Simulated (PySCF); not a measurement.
Identify the unknown among the candidates.

All candidates are C9H8.

- 13C NMR: chemical shifts (computed TMS as zero) by class: 146.0 (1 C), 143.3 (1 C), 85.5 (1 C), 73.6 (1 C), 65.7 (2 C), 46.0 (1 C), 36.9 (1 C), 14.4 (1 C) ppm [GIAO PBE0/pcSseg-1]
- Dipole: 1.36 D [PBE0/pcSseg-1]
- Rotational structure: rotational constants A, B, C: 4.625, 1.264, 1.072 GHz [GFN2-xTB]
- 1H NMR: chemical shifts (computed TMS as zero) by class: 6.22 (1 H), 5.96 (1 H), 4.20 (2 H), 1.35 (1 H), 1.20 (3 H) ppm [GIAO PBE0/pcSseg-1]

Electronic properties: PySCF, gas phase, density fitting. Levels stand in brackets. Geometry: GFN2-xTB; no solvent, vibrations or thermal averaging. Each NMR value is the plain mean over a class of atoms that symmetry, rotation or inversion makes alike.

Question: Which candidate is it?
A. `C#CC1C=CC=CC=C1`
B. `C#C[C@]12C=C[C@]3(C)[C@H]1[C@@H]32`
C. `C#CC1=CC=C/C1=C/C`
D. `C#C/C(C)=C(/C#C)C=C`

Answer: B. It is `C#C[C@]12C=C[C@]3(C)[C@H]1[C@@H]32`. Numbering: `[CH:1]#[C:2][C@:3]12[CH:4]=[CH:5][C@:6]3([CH3:7])[C@H:8]1[C@H:9]23`. Its formula, C9H8, gives 6 degrees of unsaturation: 3 rings and 3 π bonds in the structure found. 9 carbons fall into 8 classes; from least to most shielded: alkene CH carbon [C4] (146.0 ppm), alkene CH carbon [C5] (143.3 ppm), alkyne carbon [C2] (85.5 ppm), terminal alkyne carbon [C1] (73.6 ppm), sp3 carbon at a ring junction [C8/C9] (65.7 ppm, 2 C), sp3 carbon at a ring junction [C6] (46.0 ppm), sp3 carbon at a ring junction [C3] (36.9 ppm), methyl carbon [C7] (14.4 ppm). Hydrogen classes from least to most shielded: 1 H on an alkene CH carbon, C4 (6.22 ppm), 1 H on an alkene CH carbon, C5 (5.96 ppm), 2 H on 2 like atoms (sp3 carbon at a ring junction), C8/C9 (4.20 ppm), 1 H on a terminal alkyne carbon, C1 (1.35 ppm), 3 H on a methyl carbon, C7 (1.20 ppm, a mean of values up to 0.9 ppm apart in this geometry). The optimised geometry has point group Cs and is an asymmetric top.

The others, at the same levels:
- `C#CC1=CC=C/C1=C/C` fails: it has 9 carbon classes against 8; its computed 13C shifts are 156.7 (1 C), 152.3 (1 C), 150.2 (1 C), 135.8 (1 C), 133.6 (1 C), 118.5 (1 C), 92.6 (1 C), 87.4 (1 C), 19.6 (1 C) ppm, 1H shifts are 7.24 (1 H), 6.99 (1 H), 6.58 (1 H), 6.20 (1 H), 3.15 (1 H), 2.88 (3 H) ppm and rotational constant A is 2.287 GHz (against 4.625 GHz).
- `C#CC1C=CC=CC=C1` fails: it has 6 carbon classes against 8; its computed 13C shifts are 137.5 (2 C), 130.1 (2 C), 127.5 (2 C), 91.9 (1 C), 74.9 (1 C), 33.8 (1 C) ppm, 1H shifts are 7.14 (2 H), 6.57 (2 H), 5.38 (2 H), 1.81 (1 H), 1.59 (1 H) ppm and rotational constant A is 3.686 GHz (against 4.625 GHz).
- `C#C/C(C)=C(/C#C)C=C` fails: it has 9 carbon classes against 8; its computed 13C shifts are 142.1 (1 C), 136.1 (1 C), 135.3 (1 C), 127.0 (1 C), 102.8 (1 C), 100.8 (1 C), 86.9 (1 C), 83.4 (1 C), 25.6 (1 C) ppm, 1H shifts are 7.41 (1 H), 6.21 (1 H), 5.75 (1 H), 3.63 (1 H), 3.44 (1 H), 2.41 (3 H) ppm and rotational constant A is 2.354 GHz (against 4.625 GHz).

Each candidate is one conformer, not necessarily the lowest. The conformers computed, where there is a choice (atom-mapped SMILES and torsion angles):
- `[CH:1]#[C:2]/[C:3]([CH3:4])=[C:5](/[C:6]#[CH:7])[CH:8]=[CH2:9]`: C3–C5–C8–C9 180°

The conformers of `C#C[C@]12C=C[C@]3(C)[C@H]1[C@@H]32` aren't listed.

Time and hardware: 4 timed runs behind this (PBE0/pcSseg-1 NMR shielding; inputs of 17 atoms) took 25 to 30 s of wall time each, on one thread of Arm Neoverse V2 (where recorded). Some hosts were shared with other jobs.
